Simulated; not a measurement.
input.yaml

```yaml
crystal:
  periodic: [false, false, false]
  atoms:
    - { symbol: B, position_ang: [-0.453, 0.6714, 0.4732] }
    - { symbol: "N", position_ang: [0.5118, -0.6033, -0.361] }
    - { symbol: O, position_ang: [-1.4692, 0.5154, -0.29] }
    - { symbol: H, position_ang: [-0.7253, -0.3753, -0.8349] }
    - { symbol: Cl, position_ang: [0.0944, 1.5734, 1.7742] }
    - { symbol: H, position_ang: [0.7205, -1.4577, 0.1364] }
    - { symbol: H, position_ang: [1.3207, -0.3238, -0.898] }
basis:
  gaussian: { orbitals: def2-SVP }
hamiltonian:
  xc: r2scan
  dispersion: d4
relax:
  f_tol: 0.15
  max_steps: 25
  restrain:
    - { distance: [3, 1], at: 1.02, k: 30.0 }
    - { distance: [0, 1], at: 2.85, k: 30.0 }
    - { distance: [3, 2], at: 2.27, k: 30.0 }
```

Command:

```bash
$ dft run input.yaml --threads 2 --pin off --max-ram 3072MiB --backend cpu --events-out ev --progress --plain --runs-dir out
```

Hardware: 2 threads of Intel(R) Xeon(R) Platinum 8488C (Sapphire Rapids), with other jobs on the host.

Roughly how long does this run take, and how much memory?

15 s, with a peak of 0.19 GiB, for 10 ionic steps.
